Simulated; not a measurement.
Species: Rn9+. Configuration: [Xe] 4f14 5d9.

Calculated with a radial shooting solver on a logarithmic mesh with Libxc functionals: scalar-relativistic Kohn-Sham, PBE, spin-polarised, spherical densities, finite nucleus; open shells are filled with parallel spins first (spin-orbit coupling, left out, can overturn this in heavy ions); Fermi nuclear charge, rms radius 5.6915 fm.

Energy parts (eV):
part                       energy
total                  -640191.44
kinetic                 733624.43
electron-nucleus      -1595838.21
Hartree                 233319.27
exchange-correlation    -11296.93

Orbitals (lengths in bohr, moments of r in powers of bohr):
\begin{tabular}{lrrr}
orbital & occ. & eigenvalue (eV) & <r^2> \\ \hline
1s up & 1 & -98682.60 & 0.0003153 \\
1s down & 1 & -98682.60 & 0.0003153 \\
2s up & 1 & -18077.79 & 0.004753 \\
2s down & 1 & -18077.63 & 0.004753 \\
2p up & 3 & -15355.80 & 0.004119 \\
2p down & 3 & -15355.66 & 0.004119 \\
3s up & 1 & -4530.902 & 0.03048 \\
3s down & 1 & -4530.836 & 0.03048 \\
3p up & 3 & -3760.761 & 0.03196 \\
3p down & 3 & -3760.688 & 0.03196 \\
3d up & 5 & -3021.176 & 0.02651 \\
3d down & 5 & -3021.057 & 0.02651 \\
4s up & 1 & -1177.541 & 0.1434 \\
4s down & 1 & -1177.393 & 0.1434 \\
4p up & 3 & -925.1443 & 0.1652 \\
4p down & 3 & -925.0074 & 0.1652 \\
4d up & 5 & -647.3385 & 0.1828 \\
4d down & 5 & -647.1783 & 0.1828 \\
4f up & 7 & -344.5650 & 0.1951 \\
4f down & 7 & -344.3768 & 0.1949 \\
5s up & 1 & -326.9970 & 0.6517 \\
5s down & 1 & -326.2047 & 0.6508 \\
5p up & 3 & -252.2773 & 0.8246 \\
5p down & 3 & -251.3603 & 0.8239 \\
5d up & 5 & -167.8559 & 1.172 \\
5d down & 4 & -166.8927 & 1.174 \\
\end{tabular}

The highest occupied level is 5d down at -166.89 eV. For comparison, the ionisation energy in NIST's Atomic Spectra Database is 174 eV (theoretical). In exact Kohn-Sham theory the highest level is minus the ionisation energy, but local and semilocal functionals leave it too shallow, through self-interaction and a potential that decays too fast; potentials with the right tail come closer. The electron density at the nucleus is 4.093e+06 e/bohr^3 (large components only).

Timing: the run behind this took 0.25 s on one thread (processor not recorded).
